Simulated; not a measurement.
# Redistribution: C3H7F + C2H4ClI → C3H7I + C2H4ClF

Species: C3H7F (2-fluoropropane) `CC(C)F`, singlet; C2H4ClI `CC(Cl)I`, singlet; C3H7I (2-iodopropane) `CC(C)I`, singlet; C2H4ClF (1-chloro-1-fluoroethane) `CC(F)Cl`, singlet. The partners trade F for I; both sit on C, so the bond types are kept.

Shapes, held fixed at every level: PBE0-D4/def2-TZVP. Programs: an electronic-structure code. The zero-point and thermal change to 298 K, harmonic and unscaled (PBE0-D4/def2-TZVP), is +0.6 kJ/mol.

```
               level                   kind  ΔH(298 K) (kJ/mol)  less CCSD(T)/def2-TZVPP
         HF/def2-SVP           Hartree–Fock               -16.7                     -3.1
    SPW92/def2-TZVPP                    LDA               -14.1                     -0.5
r2SCAN-D4/def2-TZVPP               meta-GGA               -14.2                     -0.6
        MP2/def2-SVP    perturbation theory               -16.8                     -3.2
       CCSD/def2-SVP  coupled cluster or CI               -15.7                     -2.1
     CCSD/def2-TZVPP  coupled cluster or CI               -13.2                     +0.4
  CCSD(T)/def2-TZVPP  coupled cluster or CI               -13.6                      0.0
```

The highest level, CCSD(T)/def2-TZVPP, gives ΔH(298 K) = -13.6 kJ/mol; the levels span -16.8 to -13.2. The column of differences is taken from that level and isn't an error. No measured value is set beside it here. For atoms past krypton def2 sets carry core potentials with scalar relativity. Correlated rows may include outer-core shells of I, which these sets cover unevenly.

Time and hardware: 20 timed runs behind this (inputs of 8 to 11 atoms) took 1 s to 2.6 min of wall time each (median 4 s), on 2 to 4 threads of Arm Neoverse V2 (where recorded). Of these: CCSD(T)/def2-SVP single point (4 runs), 2.5 to 5.5 s each; PBE0-D4/def2-TZVP vibrational analysis (4 runs), 86 s to 2 min each. This isn't a like-for-like benchmark. Some hosts were shared with other jobs. The program was a development build.
